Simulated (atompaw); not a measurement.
Pseudopotential generation for vanadium (V): PAW (atompaw), PBEsol, scalar-relativistic.

Input for atompaw 4.2.0.5:

```
V 23
GGA-PBESOL scalarrelativistic loggrid 1500 logderivrange -6 5 276
4 4 3 0 0 0
4 0 0
4 1 0
3 2 3
0 0 0
c
c
c
v
c
v
v
v
2
2.35 2.15 2.05 1.75
y
-0.15
n
n
y
-0.8
n
custom rrkj vanderbiltortho sinc
3 0 troulliermartins
2.35
1.75
1.55
2.35
2.35
2.35
PWSCFOUT
UPFDX 0.0125d0 UPFXMIN -7.d0 UPFZMESH 23.d0
END
```

Command:

```bash
atompaw < V.input > V.log
```

The program printed (summary file):

```
[... start of the log left out ...]
   Valence                  :     -166.43528967549685

 PAW parameters:
       lmax =            2
         rc =    2.3544611682383239
        irc =         1071
   rc_shape =    2.1509258434835821
    rc_vloc =    2.0643200042498928
    rc_core =    1.7513866334485373
   Vloc: Norm-conserving Troullier-Martins with l= 3;e=   0.0000E+00
   Projector type: RRKJ pseudization + Vanderbilt ortho.
   Sinc^2 compensation charge shape zeroed at   2.1509E+00

 Number of basis functions     6
 No.   n  nodes  l      Energy         Cp coeff         Occ
  1    4    3    0   -0.1291462E+01  0.1763137E+01  0.0000000E+00
  2  999    4    0   -0.1500000E+00  0.2096489E+00  0.0000000E+00
  3    3    1    1   -0.4442643E+01 -0.1453780E+01  0.6000000E+01
  4    4    2    1   -0.9362474E+00  0.6308424E+01  0.0000000E+00
  5    3    0    2   -0.1563158E+01 -0.3058444E+01  0.3000000E+01
  6  999    1    2   -0.8000000E+00 -0.1054597E+00  0.0000000E+00

 Eigenvalues of overlap operator (in the basis of projectors):
    1       -2.24685891E-02
    2        5.79585279E-02
    3        6.60442394E-01
    4        3.05589571E+00
    5        3.80943609E+01
    6        1.61522969E+02

The overlap operator has at least one negative eigenvalue!
It might be not positive definite...
Program is stopping.
This probably means that your projectors are too similar
or that your PAW basis is incomplete.
Advice: try to change your input parameters (f.i. : reference energies).
```

The run stopped because the overlap operator built from these waves and projectors is not positive definite.

The run took about 1.8 s on one core of a shared server CPU.
